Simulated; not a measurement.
Ga+, 30 electrons, occupied as [Ar] 3d10 4s2.

Method: Dirac Kohn-Sham, HCTH/407, spin-unpolarised, spherical densities, finite nucleus; Fermi nuclear charge, rms radius 3.9973 fm; computed with a radial shooting solver on a logarithmic mesh with Libxc functionals.

Energy parts (eV):
part                       energy
total                  -52928.380
kinetic                 53970.258
electron-nucleus      -127469.799
Hartree                 22660.342
exchange-correlation    -2089.180

Orbitals (lengths in bohr, moments of r in powers of bohr; <r^-3> diverges for s and p1/2; r(max) is where P^2 peaks):
| orbital | occ. | eigenvalue (eV) | <1/r> | r(max) | <r^-3> |
|---|---|---|---|---|---|
| 1s1/2 | 2 | -10230.35 | 31.28 | 0.03181 | - |
| 2s1/2 | 2 | -1272.015 | 6.886 | 0.1825 | - |
| 2p1/2 | 2 | -1128.263 | 6.847 | 0.1444 | - |
| 2p3/2 | 4 | -1100.591 | 6.672 | 0.1473 | 861.4 |
| 3s1/2 | 2 | -157.2959 | 2.193 | 0.5646 | - |
| 3p1/2 | 2 | -110.5911 | 2.064 | 0.5610 | - |
| 3p3/2 | 4 | -106.9578 | 2.022 | 0.5693 | 114.0 |
| 3d3/2 | 4 | -28.5564 | 1.669 | 0.5305 | 12.10 |
| 3d5/2 | 6 | -28.0869 | 1.657 | 0.5335 | 11.76 |
| 4s1/2 | 2 | -16.3195 | 0.5871 | 1.847 | - |

The highest occupied level is 4s1/2 at -16.319 eV. The electron density at the nucleus is 2.817e+04 e/bohr^3. The density falls to 0.001 e/bohr^3 at r = 3.76 bohr.

Run time: the run behind this needed 0.1 s on one thread (processor not recorded).
